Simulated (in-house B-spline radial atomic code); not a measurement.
Inner-shell binding energies (edges) and X-ray emission energies of free atoms and ions, as differences of relaxed hole-state energies with first-order Breit, QED and recoil terms, without correlation or multiplet splittings, in NIST's listed ground configurations. For neutral atoms such line energies lie within some 1 to 5 eV of tabulated X-ray lines (up to 20 eV for the heaviest). Removing outer electrons raises all edges nearly alike, so lines move far less than edges. L1 = 2s, M5 = 3d5/2, N7 = 4f7/2. A dash marks a subshell that is part filled or wasn't run, or a line left out. Computed with an all-electron radial atomic-structure program (B-spline basis): Dirac-Hartree-Fock, average of the configuration, finite nuclei.

| ion | configuration | L1 edge (eV) | M5 edge (eV) | M5-N7 (eV) |
| --- | --- | --- | --- | --- |
| Fr | [Rn] 7s1 | - | 3003.22 | 2745.42 |
| Fr+ | [Xe] 4f14 5d10 6s2 6p6 | ? | ? | ? |
| Fr2+ | [Xe] 4f14 5d10 6s2 6p5 | 18664.2 | 3020.66 | 2745.49 |
| Fr3+ | [Xe] 4f14 5d10 6s2 6p4 | 18676.8 | 3033.16 | 2745.57 |
| Fr4+ | [Xe] 4f14 5d10 6s2 6p3 | 18690.2 | 3046.45 | 2745.67 |
| Fr5+ | [Xe] 4f14 5d10 6s2 6p2 | ? | ? | ? |
| Fr6+ | [Xe] 4f14 5d10 6s2 6p1 | 18719.2 | 3075.18 | 2745.95 |
| Fr7+ | [Xe] 4f14 5d10 6s2 | 18734.7 | 3090.54 | 2746.13 |

Problem. Fill in the row of Fr+.

Solution. L1 edge (eV): 18652.6; M5 edge (eV): 3009.01; M5-N7 (eV): 2745.43.

Problem. Fill in the row of Fr5+.

Solution. L1 edge (eV): 18704.3; M5 edge (eV): 3060.47; M5-N7 (eV): 2745.8.

Timing: 31 timed runs behind this took 0.89 to 2.9 s of wall time each (median 1.6 s), on one thread (processor not recorded).
